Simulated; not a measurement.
Cost and result for the atomization energy of CH5BO2S, SMILES `BSC(O)O` (10 atoms, 9 bonds).

Z-matrix (Å, degrees):
```
C
S 1 1.873
O 1 1.364 2 112.1
O 1 1.388 2 109.4 3 120.4
H 1 1.094 2 105.7 3 -117.1
B 2 1.753 1 103.2 3 120.6
H 3 0.965 1 108.1 2 76.0
H 4 0.962 1 109.2 2 47.1
H 6 1.195 2 120.4 1 -0.0
H 6 1.191 2 117.0 1 179.6
```

Total charge 0; spin multiplicity 1. The structure was optimised at the PBE0-D4/def2-TZVP level. It is one conformer, not always the lowest. Program: an electronic-structure code. All runs use 4 threads of an Arm Neoverse V1 on a shared host. Times are those of one run each, without the atoms' runs, and a repeat can differ threefold. Electronic energies, without spin–orbit coupling; frozen cores. CCSD(T)/CBS adds CCSD(T) − MP2 in def2-TZVPP to the MP2 limit, and its time is that of the two runs behind it. T1 = 0.014. B3LYP takes the VWN-RPA correlation (the form of Gaussian; ORCA's B3LYP/G).

CCSD(T)/CBS is a level of theory with its own doubt, some kJ/mol a heavy atom from the limit and from the frozen cores, so smaller differences don't rank the functionals.

```
                             level  functions  wall time  atomization (kcal/mol)  difference from CCSD(T)/CBS  per bond
   PBE-D4/def2-TZVPP (with forces)        236      2.3 s                   900.5                         27.7       3.1
                PBE0-D4/def2-TZVPP        236      2.6 s                   876.5                          3.7       0.4
 B3LYP-D4/def2-TZVPP (with forces)        236      3.8 s                   871.9                         -0.9      -0.1
r2SCAN-D4/def2-TZVPP (with forces)        236      4.3 s                   880.4                          7.6       0.8
                 B2PLYP/def2-TZVPP        236      4.7 s                   862.9                         -9.9      -1.1
                ωB97X-V/def2-TZVPP        236        7 s                   875.7                          2.9       0.3
  ωB97M-V/def2-TZVPP (with forces)        236      9.5 s                   878.7                          5.9       0.7
                    MP2/def2-QZVPP        448       18 s                   884.3                         11.5       1.3
                CCSD(T)/def2-TZVPP        236      2 min                   847.5                        -25.3      -2.8
                 CCSD(T)/CBS(def2)          –    2.3 min                   872.8                          0.0       0.0
```

The D4 term adds +7.3 kcal/mol with B3LYP and +3.8 kcal/mol with PBE0; it sums over pairs of atoms, weighted by their polarisabilities, and B3LYP, whose exchange is more repulsive, gets the larger term. In def2-TZVPP, CCSD(T) changes the Hartree–Fock value by +240.3 kcal/mol (the triples alone add +16.5 kcal/mol) and MP2 changes it by +262.3 kcal/mol; breaking electron pairs costs correlation energy, which Hartree–Fock lacks. From PBE to PBE0 (25 % exact exchange), in def2-TZVPP and without D4, the atomization energy moves by −23.2 kcal/mol: exact exchange takes away binding that semilocal exchange gives to molecules.
